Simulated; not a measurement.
Sg4.25+, configuration [Hg] 5f14 6d(up 1.5, down 1.5) 6p(up 2.5, down 2.25) (fractional occupations, a model configuration).

Method: scalar-relativistic Kohn-Sham, BLYP, spin-polarised, spherical densities, finite nucleus; Fermi nuclear charge, rms radius 5.97 fm (estimated from 0.836 A^(1/3) + 0.57 fm); computed with a radial shooting solver on a logarithmic mesh with Libxc functionals.

Energy parts (Ry):
total: -80901.0003
kinetic: 102493.0689
electron-nucleus: -211148.7651
Hartree: 28982.7426
exchange-correlation: -1228.0466

Orbitals (lengths in bohr, moments of r in powers of bohr; <r^-3> diverges for s and p1/2; r(90%) holds 90 % of the orbital's charge):
| orbital | occ. | eigenvalue (Ry) | r(90%) | <r^-3> |
|---|---|---|---|---|
| 1s up | 1 | -12183.26 | 0.0205 | - |
| 1s down | 1 | -12183.26 | 0.0205 | - |
| 2s up | 1 | -2417.808 | 0.0718 | - |
| 2s down | 1 | -2417.807 | 0.0718 | - |
| 2p up | 3 | -1885.509 | 0.0734 | 89240 |
| 2p down | 3 | -1885.508 | 0.0734 | 89240 |
| 3s up | 1 | -639.9439 | 0.174 | - |
| 3s down | 1 | -639.9433 | 0.174 | - |
| 3p up | 3 | -496.6089 | 0.189 | 22930 |
| 3p down | 3 | -496.6082 | 0.189 | 22930 |
| 3d up | 5 | -398.9832 | 0.179 | 2179 |
| 3d down | 5 | -398.9825 | 0.179 | 2179 |
| 4s up | 1 | -179.0605 | 0.362 | - |
| 4s down | 1 | -179.0594 | 0.362 | - |
| 4p up | 3 | -132.5527 | 0.403 | 6483 |
| 4p down | 3 | -132.5515 | 0.403 | 6483 |
| 4d up | 5 | -95.35313 | 0.425 | 576.2 |
| 4d down | 5 | -95.35192 | 0.425 | 576.2 |
| 4f up | 7 | -59.23042 | 0.421 | 134.5 |
| 4f down | 7 | -59.22927 | 0.421 | 134.5 |
| 5s up | 1 | -46.07326 | 0.712 | - |
| 5s down | 1 | -46.07096 | 0.712 | - |
| 5p up | 3 | -30.86592 | 0.821 | 1764 |
| 5p down | 3 | -30.86387 | 0.821 | 1764 |
| 5d up | 5 | -17.72227 | 0.956 | 134.8 |
| 5d down | 5 | -17.71947 | 0.956 | 134.8 |
| 6s up | 1 | -10.12407 | 1.51 | - |
| 6s down | 1 | -10.11167 | 1.51 | - |
| 6p up | 2.5 | -6.33134 | 1.90 | 312.6 |
| 6p down | 2.25 | -6.31706 | 1.90 | 312.6 |
| 5f up | 7 | -5.67649 | 1.31 | 20.05 |
| 5f down | 7 | -5.67004 | 1.31 | 20.08 |
| 6d up | 1.5 | -3.29065 | 2.68 | 14.83 |
| 6d down | 1.5 | -3.28043 | 2.69 | 14.76 |

The highest occupied level is 6d down at -44.633 eV. Summed over all electrons, <r^2> = 46.33 bohr^2, which gives a Langevin (diamagnetic) susceptibility term of -36.7 x 10^-6 cm^3/mol. The spin density at the nucleus is -7.340 e/bohr^3 (1s -1.507, 2s 0.580, 3s 0.670, 4s 0.219, 5s 0.832, 6s -8.133).

Cost: the run behind this took 0.67 s of wall time on one thread (processor not recorded).
